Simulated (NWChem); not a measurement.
BPH6; SMILES of its parts B.P

```xyz
8

B      0.0000     0.0000    -1.3637
H      0.7627     0.9071    -1.6541
H      0.4043    -1.1141    -1.6541
H     -1.1670     0.2069    -1.6541
P      0.0000     0.0000     0.5579
H      1.2305    -0.2182     1.2255
H     -0.8042    -0.9566     1.2255
H     -0.4263     1.1748     1.2255
```
Atoms are numbered in this order, from 1.

Structure relaxed at the PBE0/def2-SVP level. B3LYP is NWChem's, with the RPA form of VWN correlation.

Task: Give the principal values of the shielding tensors (ppm) of B1, P5 from B3LYP/IGLO-III, GIAO (NWChem), with their diamagnetic and paramagnetic parts as GIAO splits them.

Result: 
```json
[
 {"atom": "B1", "σ11": "146.2", "σ22": "146.9", "σ33": "146.9", "isotropic": "146.7", "diamagnetic": "192.3", "paramagnetic": "-45.7"},
 {"atom": "P5", "σ11": "383.4", "σ22": "383.4", "σ33": "500.5", "isotropic": "422.4", "diamagnetic": "972.2", "paramagnetic": "-549.7"}
]
```
